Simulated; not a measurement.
Ni+, 27 electrons, occupied as [Ar] 3d9 (the NIST ground configuration). Calculated with a radial shooting solver on a logarithmic mesh with Libxc functionals: Dirac Kohn-Sham, PBEsol, spin-unpolarised, spherical densities, point nucleus; open shells fill j = l - 1/2 first.

Unscreened Slater integrals over Kohn-Sham orbitals (eV). Large and small components are both included. Empty in this configuration: 4s1/2.

integral           value
F0(3d5/2,3d5/2)   24.079
F2(3d5/2,3d5/2)   10.661
F4(3d5/2,3d5/2)   6.5471
F0(3d5/2,3d3/2)   24.177
F2(3d5/2,3d3/2)   10.709
G2(3d5/2,3d3/2)   10.699
G4(3d5/2,3d3/2)   6.5717
F0(3d5/2,3p3/2)   27.133
F2(3d5/2,3p3/2)   12.413
G1(3d5/2,3p3/2)   15.355
G3(3d5/2,3p3/2)   9.2084
F0(3d5/2,3p1/2)   27.291
G3(3d5/2,3p1/2)   9.2474
F0(3d5/2,4s1/2)   11.639
G2(3d5/2,4s1/2)   1.6094
F0(3d3/2,3d3/2)   24.275
F2(3d3/2,3d3/2)   10.757
F0(3d3/2,3p3/2)   27.255
F2(3d3/2,3p3/2)   12.481
G1(3d3/2,3p3/2)   15.434
G3(3d3/2,3p3/2)   9.2587
F0(3d3/2,3p1/2)   27.415
G1(3d3/2,3p1/2)   15.525
F0(3d3/2,4s1/2)   11.651
G2(3d3/2,4s1/2)   1.5846
F0(3p3/2,3p3/2)   31.202
F2(3p3/2,3p3/2)   15.520
F0(3p3/2,3p1/2)   31.411
G2(3p3/2,3p1/2)   15.609
F0(3p3/2,4s1/2)   12.003
G1(3p3/2,4s1/2)  0.64428
F0(3p1/2,3p1/2)   31.624
F0(3p1/2,4s1/2)   12.015
G1(3p1/2,4s1/2)  0.63394
F0(4s1/2,4s1/2)   9.2369

Cost: the calculation behind this took 0.14 s (wall time) on one thread (processor not recorded).
